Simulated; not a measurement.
Results at the PBE0-D4/def2-TZVP geometry: HOMO energy (B3LYP/def2-TZVPP) -7.17 eV; HOMO energy (ωB97M-V/def2-TZVPP) -9.34 eV; HOMO–LUMO gap (PBE/def2-TZVPP) 2.96 eV.

Question: Which molecule gave them?
A. `[BH2][SnH]([CH3])[SiH3]`
B. `N=CF`
C. `F[SiH2]NP`
D. `F[SiH](Cl)[SiH2][SiH3]`

Answer: A. The others give `F[SiH](Cl)[SiH2][SiH3]`: -7.92, -10.11, 5.35; `N=CF`: -8.57, -11.25, 5.86; `F[SiH2]NP`: -7.34, -9.75, 5.37.

B3LYP here is the variant with VWN-RPA as its local correlation; programs differ in this.

Wall-clock times of runs on species here: PBE0-D4/def2-TZVP vibrational analysis (2 runs), 18 s to 2.3 min each. They ran on 2 threads of Arm Neoverse V1 or Arm Neoverse V2. Shared hosts; development build.
